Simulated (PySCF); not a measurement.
These are PBE-D3(BJ)/def2-SVP // CAM-B3LYP-D3(BJ)/def2-SVP (PySCF 2.14.0) values and carry that method's errors. All species are isolated molecules in the gas phase. 

Reference species: cyclo-B5N5 (neutral, multiplicity 1).

| Property | Value |
|---|---|
| dipole moment | 0.00 D |
| HOMO | -7.12 eV |
| HOMO–LUMO gap | 5.82 eV |

After one change: the dipole moment stays essentially unchanged; the HOMO increases by 0.71 eV; the HOMO–LUMO gap falls by 1.79 eV.

Task: What was changed between the two runs? The new species is one of these.
A) cyclo-B9N9
B) cyclo-B11N11
C) cyclo-B10N10

Result: C, cyclo-B10N10
